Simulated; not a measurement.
`[ZnH][S][GaH2]` + `[SiH3]Cl` → `Cl[SiH2][ZnH]` + `[SH][GaH2]`  (formal exchange of groups at a Zn–S bond)

Calculated with an electronic-structure code (gas phase, PBE0-D4/def2-TZVP geometries, no zero-point term in ΔE). CBS: MP2 limit from def2 TZ/QZ plus the TZ coupled-cluster correction, frozen cores. This one scheme is used for every species. Functionals use def2-TZVPP. HSE06 is defined as in plane-wave codes. For Ga outer-core shells are correlated without core-valence functions, which leaves a few kJ/mol of doubt a bond. Scalar relativity is left out up to krypton.

`[ZnH][S][GaH2]`:

```xyz
6

Zn   -1.819    0.128    0.352
S    -0.652   -0.414   -1.396
Ga    1.282   -0.135   -0.397
H    -2.662    0.507    1.572
H     1.284    0.319    1.107
H     2.567   -0.405   -1.239
```

`[SiH3]Cl`:

```xyz
5

Si    0.022   -0.105   -0.071
Cl   -0.329    1.568    1.067
H     0.645    0.317   -1.347
H    -1.271   -0.780   -0.326
H     0.933   -1.000    0.677
```

`Cl[SiH2][ZnH]`:

Cartesian coordinates in Å:
```
Cl 0.693 0.448 2.170
Si 0.651 -0.295 0.225
Zn -1.350 0.469 -0.825
H 1.905 0.172 -0.427
H 0.760 -1.776 0.342
H -2.658 0.982 -1.485
```

`[SH][GaH2]`:

Z-matrix (Å, degrees):
```
Ga
S 1 2.199
H 1 1.559 2 115.2
H 1 1.560 2 118.1 3 -180.0
H 2 1.343 1 95.0 3 180.0
```

(1) Is it downhill or uphill in electronic energy at CCSD(T)/CBS, and by how much? (Best estimate.)

(2) What do these levels give: revPBE-D4, B97M-V, HSE06-D4, revPBE, r2SCANh, HF/def2-SVP, HF/def2-TZVPP, MP2/def2-TZVPP, CCSD/def2-TZVPP, CCSD(T)/def2-TZVPP, HF/def2-QZVPP, HF/CBS(def2)? (Estimate.)

Largest T1 diagnostic among the species: 0.015.

Results:

(1) The calculation gave: Uphill: ΔE = +95.3 kJ/mol.

(2) The calculation gave: revPBE-D4 75.2, B97M-V 84.6, HSE06-D4 82.4, revPBE 73.1, r2SCANh 90.0, HF/def2-SVP 97.1, HF/def2-TZVPP 99.2, MP2/def2-TZVPP 100.1, CCSD/def2-TZVPP 90.6, CCSD(T)/def2-TZVPP 91.4, HF/def2-QZVPP 100.9, HF/CBS(def2) 101.1 kJ/mol.

From BLYP to BHLYP (50 % exact exchange), in def2-TZVPP and without D4, ΔE moves by +13.6 kJ/mol. At CCSD(T), def2-SVP lies −4.1 kJ/mol from the extrapolated value and def2-TZVPP −3.8 kJ/mol. Leaving LDA and LC-ωPBE aside and taking each functional with its dispersion term where it has one, the values, not all of them listed here, spread over 17.6 kJ/mol, from revPBE-D4 to PBE-QIDH. LDA lies +3.8 kJ/mol from PBE without D4.

Wall-clock times of runs on species here (5 to 6 atoms): CCSD(T)/def2-SVP single point (2 runs), 0.85 to 0.91 s each on 2 threads; PBE-D4/def2-TZVPP single point (4 runs), 1.1 to 2.1 s each on 2 to 4 threads; PBE0-D4/def2-TZVPP single point (4 runs), 1.1 to 2.6 s each on 2 to 4 threads; CCSD(T)/def2-TZVPP single point (2 runs), 2.6 to 10 s each on 2 threads; PBE0-D4/def2-TZVP relaxation (4 runs), 5.5 to 13 s each on 2 to 4 threads; PBE0-D4/def2-TZVP vibrational analysis (4 runs), 13 to 68 s each on 2 to 4 threads. They ran on AMD EPYC 7B13 or Intel Xeon 6975P-C (where recorded). Some hosts were shared, and the program was a development build.
